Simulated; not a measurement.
The numbers below are computed, except where a source is named.
Bh+, configuration [Rn] 5f14 6d4 7s2 (the NIST ground configuration).

Level of theory: Dirac Kohn-Sham, PBEsol, spin-unpolarised, spherical densities, finite nucleus; open shells are shared between the two j in proportion to 2j + 1; Fermi nuclear charge, rms radius 5.97 fm (estimated from 0.836 A^(1/3) + 0.57 fm) (a radial shooting solver on a logarithmic mesh with Libxc functionals).

Energy parts (hartree):
total: -41782.8306
kinetic: 56839.7533
electron-nucleus: -113097.9542
Hartree: 15106.1566
exchange-correlation: -630.7864

Orbitals (lengths in bohr, moments of r in powers of bohr; <r^-3> diverges for s and p1/2):
| orbital | occ. | eigenvalue (hartree) | <r^2> | <r^-3> | <r^4> |
|---|---|---|---|---|---|
| 1s1/2 | 2 | -6218.165 | 0.0001653 | - | 8.345e-08 |
| 2s1/2 | 2 | -1235.983 | 0.002368 | - | 0.00001034 |
| 2p1/2 | 2 | -1201.542 | 0.001555 | - | 5.531e-06 |
| 2p3/2 | 4 | -893.3597 | 0.002705 | 62070 | 0.00001446 |
| 3s1/2 | 2 | -326.8285 | 0.01552 | - | 0.0003697 |
| 3p1/2 | 2 | -310.2482 | 0.01364 | - | 0.0003017 |
| 3p3/2 | 4 | -236.5285 | 0.01962 | 16490 | 0.0006035 |
| 3d3/2 | 4 | -210.4857 | 0.01443 | 2979 | 0.0003669 |
| 3d5/2 | 6 | -197.1738 | 0.01597 | 2063 | 0.0004402 |
| 4s1/2 | 2 | -90.88374 | 0.07009 | - | 0.007029 |
| 4p1/2 | 2 | -82.91488 | 0.06838 | - | 0.006847 |
| 4p3/2 | 4 | -62.30518 | 0.09300 | 4723 | 0.01251 |
| 4d3/2 | 4 | -49.82548 | 0.08909 | 827.1 | 0.01208 |
| 4d5/2 | 6 | -46.34004 | 0.09628 | 553.3 | 0.01405 |
| 4f5/2 | 6 | -29.91094 | 0.08409 | 148.0 | 0.01204 |
| 4f7/2 | 8 | -28.90611 | 0.08729 | 135.2 | 0.01292 |
| 5s1/2 | 2 | -22.53018 | 0.2768 | - | 0.1067 |
| 5p1/2 | 2 | -19.07241 | 0.2900 | - | 0.1189 |
| 5p3/2 | 4 | -13.39577 | 0.3936 | 1292 | 0.2192 |
| 5d3/2 | 4 | -8.34833 | 0.4569 | 199.9 | 0.3091 |
| 5d5/2 | 6 | -7.52630 | 0.4963 | 130.7 | 0.3655 |
| 5f5/2 | 6 | -1.74522 | 0.7956 | 23.09 | 1.143 |
| 5f7/2 | 8 | -1.59489 | 0.8405 | 20.57 | 1.289 |
| 6s1/2 | 2 | -3.90788 | 1.242 | - | 2.190 |
| 6p1/2 | 2 | -2.76443 | 1.470 | - | 3.159 |
| 6p3/2 | 4 | -1.74091 | 2.193 | 215.3 | 7.156 |
| 6d3/2 | 1.6 | -0.52255 | 4.500 | 17.55 | 35.15 |
| 6d5/2 | 2.4 | -0.45392 | 5.197 | 10.54 | 47.36 |
| 7s1/2 | 2 | -0.55158 | 8.111 | - | 98.05 |

The highest occupied level is 6d5/2 at -12.352 eV. Summed over all electrons, <r^2> = 72.20 bohr^2, which gives a Langevin (diamagnetic) susceptibility term of -57.2 x 10^-6 cm^3/mol. For comparison, the ionisation energy in NIST's Atomic Spectra Database is 17.5 eV (semi-empirical). In exact Kohn-Sham theory the highest level is minus the ionisation energy, but local and semilocal functionals leave it too shallow, through self-interaction and a potential that decays too fast; potentials with the right tail come closer.

Beside tabulated values, note that spin-unpolarised runs miss the spin-polarisation part of the exchange energy of open shells.

The calculation behind this took 0.28 s of wall time on one thread (processor not recorded).
